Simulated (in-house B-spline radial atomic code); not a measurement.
Settings and results of a run for the plutonium ion Pu⁷⁹⁺. Level of theory: Dirac-Hartree-Fock, average of configuration, Fermi nucleus of rms radius 5.8948 fm; calculated with a B-spline radial code for spherical atoms.

Command:
```bash
python run_scf.py task.json out
```
Settings (nuclear radius in fm, mass in u):
```
Z                94
configuration    [Ne] 3s2 3p3
hamiltonian      dirac
method           hf
spin_polarised   False
nucleus          fermi
rms_radius       5.8948
atomic_mass      244.0642
speed_of_light   137.035999084
```

Output (hartree, bohr):
```
 radial grid: 52 intervals, B-splines of order 8, outer radius 0.8657 bohr

 iter        energy (Eh)    residual
    1      -21243.581445    1.94e+01
    2      -21296.975603    6.40e-01
    3      -21297.037020    3.07e-01
    4      -21297.051223    1.48e-01
    5      -21297.055485    5.85e-03
    6      -21297.055492    5.63e-06
    7      -21297.055492    4.40e-08

 total energy                    -21297.05549
 kinetic                           27830.8000
 electron-nucleus                 -50568.8441
 electron-electron                  1440.9886

 first-order corrections (not in the total)
   Gaunt                            35.5452
   retardation                      -3.1893
   frequency dependence             -0.9676
   self-energy                      36.5900
   Uehling                          -9.5134
   Wichmann-Kroll                    0.5187
   recoil                            0.0332

 orbital      occ     eigenvalue          <r>       <r^2>       <1/r>       r_max    small
 1s1/2      2.000     -4786.1905    0.0132192 0.000246149     127.302    0.007816  1.34e-01
 2s1/2      2.000     -1120.9789    0.0540839  0.00353112     32.7135     0.04673  3.23e-02
 2p1/2      2.000     -1092.9495    0.0437051  0.00242307     32.5568     0.03318  3.23e-02
 2p3/2      4.000      -932.6881    0.0538312  0.00352115     23.6327     0.04218  2.73e-02
 3s1/2      2.000      -448.2050     0.133556   0.0205117     12.7193      0.1273  1.26e-02
 3p1/2      1.000      -438.3736     0.124321   0.0180947     12.6369      0.1172  1.25e-02
 3p3/2      2.000      -395.1466       0.1395   0.0225756     10.1966      0.1329  1.12e-02

 Slater integrals (Eh)
   F0(3s1/2,3s1/2)               6.731071
   F0(3s1/2,3p1/2)               6.963641
   G1(3s1/2,3p1/2)               4.211612
   F0(3s1/2,3p3/2)               6.575264
   G1(3s1/2,3p3/2)               4.205016
   F0(3p1/2,3p1/2)               7.262677
   F0(3p1/2,3p3/2)               6.804069
   G2(3p1/2,3p3/2)               3.114439
   F0(3p3/2,3p3/2)               6.447923
   F2(3p3/2,3p3/2)               3.176758
```


For the Dirac Hamiltonian the kinetic term is c α·p + (β - 1)c².

Timing: a run of the calculation behind this needed 0.46 s on one thread (processor not recorded).
